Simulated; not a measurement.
All-electron atom: As2+ in [Ar] 3d10 4s2 4p1.

Calculated with a radial shooting solver on a logarithmic mesh with Libxc functionals: Dirac Kohn-Sham, SOGGA, spin-unpolarised, spherical densities, finite nucleus; open shells are shared between the two j in proportion to 2j + 1; Fermi nuclear charge, rms radius 4.0968 fm.

Energy parts (hartree):
total: -2258.07974
kinetic: 2308.99559
electron-nucleus: -5429.08698
Hartree: 943.27710
exchange-correlation: -81.26544

Orbitals (lengths in bohr, moments of r in powers of bohr; <r^-3> diverges for s and p1/2; r(90%) holds 90 % of the orbital's charge):
1s1/2: occ. 2; eigenvalue (hartree) -430.9821; <1/r> 33.45; r(90%) 0.0814; <r^2> 0.002789; small-component weight 1.43e-02
2s1/2: occ. 2; eigenvalue (hartree) -55.35096; <1/r> 7.411; r(90%) 0.314; <r^2> 0.04848; small-component weight 2.78e-03
2p1/2: occ. 2; eigenvalue (hartree) -49.55030; <1/r> 7.377; r(90%) 0.286; <r^2> 0.03749; small-component weight 2.77e-03
2p3/2: occ. 4; eigenvalue (hartree) -48.20814; <1/r> 7.163; r(90%) 0.291; <r^-3> 1063; <r^2> 0.03896; small-component weight 2.71e-03
3s1/2: occ. 2; eigenvalue (hartree) -7.75899; <1/r> 2.394; r(90%) 0.894; <r^2> 0.4130; small-component weight 6.48e-04
3p1/2: occ. 2; eigenvalue (hartree) -5.80982; <1/r> 2.271; r(90%) 0.936; <r^2> 0.4376; small-component weight 5.98e-04
3p3/2: occ. 4; eigenvalue (hartree) -5.62516; <1/r> 2.219; r(90%) 0.952; <r^-3> 147.5; <r^2> 0.4528; small-component weight 5.82e-04
3d3/2: occ. 4; eigenvalue (hartree) -2.28759; <1/r> 1.920; r(90%) 1.13; <r^-3> 17.34; <r^2> 0.5706; small-component weight 4.57e-04
3d5/2: occ. 6; eigenvalue (hartree) -2.26072; <1/r> 1.906; r(90%) 1.13; <r^-3> 16.82; <r^2> 0.5785; small-component weight 4.52e-04
4s1/2: occ. 2; eigenvalue (hartree) -1.22555; <1/r> 0.7292; r(90%) 2.66; <r^2> 3.711; small-component weight 9.37e-05
4p1/2: occ. 0.333333; eigenvalue (hartree) -0.83949; <1/r> 0.6132; r(90%) 3.17; <r^2> 5.154; small-component weight 6.88e-05
4p3/2: occ. 0.666667; eigenvalue (hartree) -0.82463; <1/r> 0.6034; r(90%) 3.21; <r^-3> 11.97; <r^2> 5.299; small-component weight 6.72e-05
4d3/2: occ. 0; eigenvalue (hartree) -0.36025; <1/r> 0.3745; r(90%) 5.19; <r^-3> 0.6879; <r^2> 13.46; small-component weight 2.98e-05
4d5/2: occ. 0; eigenvalue (hartree) -0.35921; <1/r> 0.3735; r(90%) 5.20; <r^-3> 0.6746; <r^2> 13.55; small-component weight 2.97e-05
5s1/2: occ. 0; eigenvalue (hartree) -0.38550; <1/r> 0.3018; r(90%) 6.22; <r^2> 21.24; small-component weight 2.40e-05

The highest occupied level is 4p3/2 at -22.439 eV. Summed over all electrons, <r^2> = 22.27 bohr^2, which gives a Langevin (diamagnetic) susceptibility term of -17.6 x 10^-6 cm^3/mol. The electron density at the nucleus is 3.55e+04 e/bohr^3. For comparison, the ionisation energy in NIST's Atomic Spectra Database is 28.35 eV (measured). In exact Kohn-Sham theory the highest level is minus the ionisation energy, but local and semilocal functionals leave it too shallow, through self-interaction and a potential that decays too fast; potentials with the right tail come closer.

Beside tabulated values, note that spin-unpolarised runs miss the spin-polarisation part of the exchange energy of open shells.

Run time: the calculation behind this needed 0.13 s on one thread (processor not recorded).
